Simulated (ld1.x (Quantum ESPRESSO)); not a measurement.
**LDA (PZ) TM semilocal dataset for hafnium, scalar-relativistic all-electron reference.**

ld1.x (Quantum ESPRESSO) 7.5 input, shortened:

```
&input
   title='Hf', zed=72., rel=1, dft='PZ', iswitch=3,
   config='[Xe] 4f14 5d2 6s1 6p1'
 /
 &inputp
   pseudotype=1, tm=.true., lloc=2,
   nlcc=.true., rcore=0.90
 /
3
6S  1  0   1.00   0.00  2.10  2.10  0.0
5P  2  1   6.00   0.00  2.00  2.00  0.0
5D  3  2   2.00   0.00  2.40  2.40  0.0
 &test
   configts(1)='5p6 5d2 6s1 6p1'
 /
```

Occupied shells without a wave of their own: 6p. They enter only through the test configuration that unscreens the potential, and ld1.x also counts them in the model core charge.

Does the generator finish with these settings?

Yes, a potential is produced.

Estimate the cutoffs (Ry, on a coarse ladder) from which the occupation-weighted sum of valence levels, in a spherical-Bessel basis at the reference potential, stays within 10 and 1 mRy of its value at 400 Ry.

30 Ry and 45 Ry.

Tests: 5p6 5d2 6s2 6p0; 5p6 5d2 6s1 6p0; 5p6 5d2 6s0 6p0; 5p6 5d1 6s0 6p0; 5p6 5d3 6s1 6p0; 5p6 5d2 6s0 6p1; 5p6 5d0 6s0 6p0. Which has the largest error in its energy relative to the reference configuration, and how large is it?

5p6 5d0 6s0 6p0, with -1556 meV (all-electron minus pseudo) on +74.03 eV.

ld1.x takes every shell without a wave as core, so the model core holds the 6p electrons as well and exchange and correlation see them twice. This cancels in the reference configuration, but the file is broken for other ones, and its errors say nothing about a proper core correction.

The run behind this took 2.3 s of wall time on one thread (processor not recorded).
